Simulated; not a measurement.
Z-matrix (Å, degrees):
```
Si
O 1 1.667
H 1 1.480 2 107.4
H 1 1.486 2 108.6 3 120.4
H 1 1.482 2 108.6 3 -119.4
C 2 1.335 1 127.1 3 -131.2
B 6 1.480 2 124.2 1 -176.8
H 6 1.096 2 113.0 1 3.3
Si 7 1.873 6 104.6 2 179.0
H 7 1.191 6 126.0 2 -0.0
H 9 1.489 7 130.8 6 -178.6
H 9 1.489 7 120.9 6 0.8
```

Total charge 0; spin multiplicity 1. The bonds changed during the relaxation, so this is another structure than the one it started from.

List the r2SCAN/def2-TZVPP orbital energies in eV. (Estimate.)

Computed: Occupied: -1792.06, -1791.10, -517.08, -275.00, -178.89, -142.46, -141.58, -97.37, -97.29, -97.29, -96.55, -96.41, -96.33, -28.15, -17.88, -14.95, -13.63, -12.47, -12.14, -11.03, -10.06, -9.11, -8.93, -8.72, -7.87, -7.37, -5.54. Lowest empty: -3.11, -0.65, 0.24, 0.77, 0.81, 0.91, 1.18, 1.45.
